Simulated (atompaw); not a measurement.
# PBE PAW (atompaw) dataset for lawrencium (Lr), scalar-relativistic all-electron reference.

* Element: lawrencium
* Generator: atompaw 4.2.0.5
* Type: PAW
* Functional: PBE
* Relativity: scalar-relativistic
* Frozen core: [Xe] 4f14 5d10
* Valence charge: 25
* Reference configuration: 5f14 6s2 6p6 6d0 7s2 7p1
* Partial waves: 6s (bound); 7s (bound); 6p (bound); 7p (bound); 6d (bound, empty); 6d channel at 3.9 Ry; 5f (bound); 5f channel at 1.35 Ry
* Local potential: bessel scheme, radius 1.70 bohr
* Core correction: smooth core density matched at 2.00 bohr
* Augmentation charge: besselshape compensation charge, radius 1.80 bohr; PAW radius 2.25 bohr; waves and projectors: bloechl

All-electron outer shells of the reference configuration (PBE, scalar-relativistic, ld1.x):

```
shell  level (eV)  outermost node (bohr)  outermost maximum (bohr)
   5p     -321.88                   0.34                      0.58
   5d     -160.60                   0.36                      0.64
   6s      -73.69                   0.62                      1.07
   6p      -32.35                   0.72                      1.32
   5f      -14.33                   0.35                      0.76
   7s       -6.57                   1.40                      2.83
   6d       -2.95                   0.86                      2.02
   7p       -1.90                   1.84                      4.27
```

Estimate the cutoffs (Ry, on a coarse ladder) from which the occupation-weighted sum of valence levels, in a spherical-Bessel basis at the reference potential, stays within 10 and 1 mRy of its value at 400 Ry.

60 Ry and 70 Ry.

Does the potential have ghost states?

No extra level below or beside the all-electron valence levels (s, p, d, f tested).

Is the overlap operator S = 1 + Σ q|β⟩⟨β| positive definite (Bessel basis up to 400 Ry)?

Yes: its lowest eigenvalue is 0.37 (s channel).

Which valence shell sets the plane-wave cutoff?

5f: its level needs 55 Ry to come within 1 mRy, against 21 Ry for 6s.

Timing: the atompaw run behind this needed 8.6 s (wall time) on one thread (processor not recorded).
